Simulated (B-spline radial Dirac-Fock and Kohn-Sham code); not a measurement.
**Form factor and incoherent scattering function of Hs¹⁰⁰⁺**

System: Hs¹⁰⁰⁺ in the configuration [He] 2s2 2p4 (predicted ground configuration).

These are calculated numbers from an atomic code on a B-spline grid; the model is Dirac-Fock orbitals of the configuration average with a finite nucleus. f₀ is the Fourier transform of the spherical electron density, S the Waller-Hartree incoherent function, and s = sin θ/λ. The electron scattering factor follows from the Mott-Bethe formula f_e = 0.023934 Å⁻¹·(Z − f₀)/s².

| s (Å⁻¹) | f₀ | S | f_e (Å) |
| --- | --- | --- | --- |
| 0 | 8.000 | 0.000 | – |
| 0.05 | 8.000 | 0.000 | 957.362 |
| 0.1 | 7.999 | 0.001 | 239.342 |
| 0.15 | 7.998 | 0.003 | 106.376 |
| 0.2 | 7.996 | 0.005 | 59.837 |
| 0.25 | 7.994 | 0.008 | 38.297 |
| 0.3 | 7.991 | 0.012 | 26.596 |
| 0.35 | 7.988 | 0.016 | 19.540 |
| 0.4 | 7.984 | 0.020 | 14.961 |
| 0.45 | 7.980 | 0.026 | 11.822 |
| 0.5 | 7.976 | 0.032 | 9.576 |
| 0.6 | 7.965 | 0.046 | 6.651 |
| 0.7 | 7.952 | 0.062 | 4.887 |
| 0.8 | 7.938 | 0.081 | 3.742 |
| 0.9 | 7.922 | 0.103 | 2.957 |
| 1 | 7.903 | 0.127 | 2.396 |
| 1.1 | 7.883 | 0.153 | 1.980 |
| 1.2 | 7.861 | 0.181 | 1.664 |
| 1.4 | 7.812 | 0.245 | 1.223 |
| 1.6 | 7.756 | 0.318 | 0.937 |
| 1.8 | 7.693 | 0.398 | 0.741 |
| 2 | 7.624 | 0.487 | 0.601 |
| 2.5 | 7.424 | 0.739 | 0.385 |
| 3 | 7.191 | 1.029 | 0.268 |
| 3.5 | 6.929 | 1.347 | 0.197 |
| 4 | 6.646 | 1.683 | 0.152 |
| 5 | 6.038 | 2.381 | 0.098 |
| 6 | 5.410 | 3.063 | 0.068 |

f₀ starts at the number of electrons, 8. The sum of ⟨r²⟩ over the electrons is 0.01324 bohr². For an ion f_e diverges as s goes to zero, because of the net charge.
